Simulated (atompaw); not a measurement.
## Pseudopotential generation for arsenic: PAW (atompaw), PBE, scalar-relativistic.

As (Z = 33), PAW, made with atompaw 4.2.0.5 (PBE, scalar-relativistic). Core [Ne], reference 3s2 3p6 3d10 4s2 4p3. Waves: 3s (bound): rc 0.70 bohr; 4s (bound): rc 1.20 bohr; 3p (bound): rc 0.70 bohr; 4p (bound): rc 1.20 bohr; 3d (bound): rc 1.20 bohr; 3d channel at 1.15 Ry: rc 1.20 bohr. Local part: bessel scheme, radius 1.05 bohr. Core correction: smooth core density matched at 0.90 bohr. Augmentation charge: besselshape compensation charge, radius 1.00 bohr; PAW radius 1.20 bohr; waves and projectors: custom rrkj vanderbiltortho.

All-electron outer shells of the reference configuration (PBE, scalar-relativistic, ld1.x):

```
shell  level (eV)  outermost node (bohr)  outermost maximum (bohr)
   2s    -1486.76                   0.06                      0.17
   2p    -1303.65                      –                      0.14
   3s     -190.31                   0.25                      0.52
   3p     -133.68                   0.22                      0.52
   3d      -40.65                      –                      0.47
   4s      -14.49                   0.73                      1.61
   4p       -5.19                   0.78                      2.00
```

**Question.** Is a potential produced?

**Answer.** No. atompaw 4.2.0.5 stopped with "atompaw: The overlap operator has at least one negative eigenvalue!": the overlap operator built from these waves and projectors is not positive definite.

Time and hardware: the atompaw run behind this lasted 5.8 s of wall time on one thread (processor not recorded).
